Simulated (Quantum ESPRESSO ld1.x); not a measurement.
Task: Species: the nobelium ion No79+. Configuration: [Ar] 3d5 (the NIST ground configuration). Calculated with ld1.x of Quantum ESPRESSO 7.5: non-relativistic Kohn-Sham, LDA (Slater exchange, VWN5 correlation), spin-polarised, spherical densities, point nucleus; open shells are filled with parallel spins first; relativity is left out, which matters for an element this heavy. Some entries of the table are withheld. Estimate them.

orbital,occ.,eigenvalue (hartree),<1/r> (bohr^-1)
1s up,1,-4805.48,101.4
1s down,1,-4805.42,101.4
2s up,1,-1037.50,24.30
2s down,1,-1035.92,24.32
2p up,3,-1015.87,24.32
2p down,3,-1014.68,24.34
3s up,1,-414.898,10.14
3s down,1,-413.626,10.12
3p up,3,-405.556,10.11
3p down,3,-404.158,10.08
3d up,5,-389.686,(1)
3d down,0,-387.842,(2)
4s up,0,-221.421,5.469
4s down,0,-220.991,5.458
4p up,0,-217.185,(3)
4p down,0,-216.722,(4)
4d up,0,-210.326,5.368
4d down,0,-209.779,5.359

Result: 
(1) 3d up <1/r> (bohr^-1): 10.02
(2) 3d down <1/r> (bohr^-1): 10.000
(3) 4p up <1/r> (bohr^-1): 5.438
(4) 4p down <1/r> (bohr^-1): 5.428

The calculation behind this took 0.63 s of wall time on one thread (processor not recorded).
